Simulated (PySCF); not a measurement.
C₂H₉NSi₂.
SMILES with atom numbers: `[CH2:1]1[CH2:2][SiH2:3][NH:4][SiH2:5]1`

Geometry (PBE0-D3(BJ)/def2-SVP, Å), atoms numbered from 1 in this order:
```xyz
14
C2H9NSi2 angstrom
C      0.3207   -1.3173    0.0627
C      1.3085   -0.1610    0.3199
Si     0.5707    1.4219   -0.4121
N     -1.1206    1.0156   -0.2730
Si    -1.4399   -0.6338    0.1981
H      0.4428   -1.7015   -0.9647
H      0.4969   -2.1711    0.7369
H      2.3145   -0.3803   -0.0728
H      1.4267    0.0053    1.4045
H      0.9388    2.6492    0.3637
H      1.0053    1.6616   -1.8282
H     -1.8596    1.6871   -0.4468
H     -2.4046   -1.3239   -0.7169
H     -2.0017   -0.7528    1.5844
```

Definitions: NICS(0) = −σiso at the ring centroid; NICS(1) = −σiso and NICS(1)zz = −σzz at ±1 Å along the ring normal z. Level: GIAO B3LYP/pcSseg-2 (PySCF, non-relativistic, gas phase) on the PBE0-D3(BJ)/def2-SVP geometry, one conformer.

Ring bond lengths (Å): C1–C2 1.542, C2–Si3 1.894, Si3–N4 1.745, N4–Si5 1.745, Si5–C1 1.893.

**Question.** What do the NICS probes read (ppm)?

**Answer.** 
```tsv
ring	type	NICS(0)	NICS(1), two faces	NICS(1)zz, two faces	rms pucker (Å)	centre to ring atoms, mean (Å)
C1–C2–Si3–N4–Si5	5-membered ring with N and 2 Si; formal bonds all single	-5.0	-2.6 / -2.6	-1.4 / -1.4	0.16	1.48
```

**Question.** What do they say, and how far can they be read as aromaticity?

**Answer.** 
- C1–C2–Si3–N4–Si5: mean NICS(1)zz -1.4 ppm, near zero. C1, C2, Si3, Si5 have four or more neighbours; no verdict on aromaticity is drawn.

**Question.** List the ring angles.

**Answer.** 
- C1–C2–Si3–N4–Si5: C1 108.2°, C2 108.2°, Si3 98.8°, N4 114.8°, Si5 98.7°; sum 528.7° against 540° for a flat convex ring.

**Question.** How shielded are the nuclei of the rings and their hydrogens (means over atoms taken as equivalent)?

**Answer.** 
| atoms | environment | σ isotropic (ppm) | principal values of the symmetric part, first atom (ppm) |
| --- | --- | --- | --- |
| C1 (×2) | sp3 carbon bound to silicon | 171.4 | 161.8, 168.0, 184.5 |
| Si3 (×2) | SiH2 silicon | 349.3 | 304.5, 335.0, 408.5 |
| N4 | nitrogen bridging silicon atoms | 244.7 | 215.9, 235.2, 283.1 |
| H6 (×4) | methylene hydrogen | 30.29 | 26.0, 27.9, 37.3 |
| H10 (×4) | Si–H hydrogen | 26.52 | 23.5, 24.1, 31.8 |
| H12 | N–H hydrogen | 31.43 | 23.2, 27.5, 43.6 |

**Question.** How do the values depend on the level or the medium?

**Answer.** 
| level | NICS(0), C1–C2–Si3–N4–Si5 | mean NICS(1)zz, C1–C2–Si3–N4–Si5 |
| --- | --- | --- |
| B3LYP/pcSseg-2, gas | -5.0 | -1.4 |
| PBE0/pcSseg-1, gas | -5.5 | -1.7 |

The geometry is the same throughout.

The run took 58 s wall on an Arm Neoverse V1 with one thread, on a shared host. This is the whole shielding run at B3LYP/pcSseg-2, SCF included.
